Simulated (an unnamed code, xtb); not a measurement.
One start, two levels: ClH5O2Si2 (intended: SMILES O[Si@H](Cl)O[SiH3]), all coordinates scaled by 1.40.

```xyz
10

O     -1.5447     2.1719    -2.4933
Si    -0.0844     0.9695    -1.0122
Cl     2.3721     0.2702    -2.4595
O     -1.2001    -1.0362    -0.2717
Si    -0.0133    -1.7986     1.6823
H     -0.8606     3.3418    -2.7855
H      0.3802     2.1978     0.5789
H     -0.8812    -3.5384     2.3577
H     -0.1249    -0.3891     3.1811
H      1.9569    -2.1889     1.2220
```
Charge 0, spin multiplicity 1.

With GFN2-xTB in xtb the first stationary point (minimum) lies 17.79 eV below the start; the intended bonds are there; point group C1.

What does PBE0/def2-TZVP, restricted (unnamed code) give from the same start?

The same connectivity: the first stationary point (minimum) lies 19.79 eV below the start; the intended bonds are there; point group C1.
Distances (Å): O1–Si2 1.623, O1–H6 0.959, Si2–Cl3 2.056, Si2–O4 1.616, Si2–H7 1.468, O4–Si5 1.642, Si5–H8 1.482, Si5–H9 1.485, Si5–H10 1.484; angles (°): Si2–O1–H6 119.3, O1–Si2–Cl3 110.3, O1–Si2–O4 111.6, O1–Si2–H7 106.7, Cl3–Si2–O4 107.8, Cl3–Si2–H7 109.1, O4–Si2–H7 111.3, Si2–O4–Si5 149.2, O4–Si5–H8 107.6, O4–Si5–H9 109.8, O4–Si5–H10 110.1, H8–Si5–H9 109.8, H8–Si5–H10 109.9, H9–Si5–H10 109.6.  Bonds are judged by distance (1.2 times the sum of covalent radii, 1.32 for bridging hydrogen, 1.5 where pieces are held stiffly; atoms across a flat four-ring of two O, N, S or halogen bridges, and doubly bridged s-block atoms, are not joined).
